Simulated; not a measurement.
All-electron atom: Sg in [Rn] 5f14 6d3 7s2 7p1 (not the ground configuration). Calculated with a radial shooting solver on a logarithmic mesh with Libxc functionals: non-relativistic Kohn-Sham, PBE, spin-unpolarised, spherical densities, point nucleus; relativity is left out, which matters for an element this heavy.

Normalised radial functions P(r) = r R(r), r in bohr:

| r | 6d |
|---|---|
| 0.0005596 | 0.0000 |
| 0.0007769 | 0.0000 |
| 0.001078 | 0.0000 |
| 0.001497 | 0.0000 |
| 0.002078 | 0.0001 |
| 0.002908 | 0.0001 |
| 0.004037 | 0.0004 |
| 0.005604 | 0.0010 |
| 0.00778 | 0.0024 |
| 0.0108 | 0.0057 |
| 0.01511 | 0.0134 |
| 0.02098 | 0.0293 |
| 0.02912 | 0.0588 |
| 0.04043 | 0.1050 |
| 0.05612 | 0.1577 |
| 0.07853 | 0.1774 |
| 0.109 | 0.0995 |
| 0.1513 | -0.0875 |
| 0.2101 | -0.2409 |
| 0.294 | -0.1263 |
| 0.4081 | 0.2157 |
| 0.5665 | 0.3613 |
| 0.7865 | 0.0339 |
| 1.092 | -0.4879 |
| 1.528 | -0.7773 |
| 2.121 | -0.6940 |
| 2.944 | -0.4307 |
| 4.087 | -0.1903 |
| 5.673 | -0.0549 |
| 7.939 | -0.0087 |
| 11.02 | -0.0007 |
| 15.3 | 0.0000 |

6d: eigenvalue -9.261 eV, 3 radial nodes at r = 0.132, 0.335, 0.804 bohr, <r> = 2.05 bohr, 90 % of the charge inside 3.12 bohr.

The calculation behind this needed 0.16 s on one thread (processor not recorded).
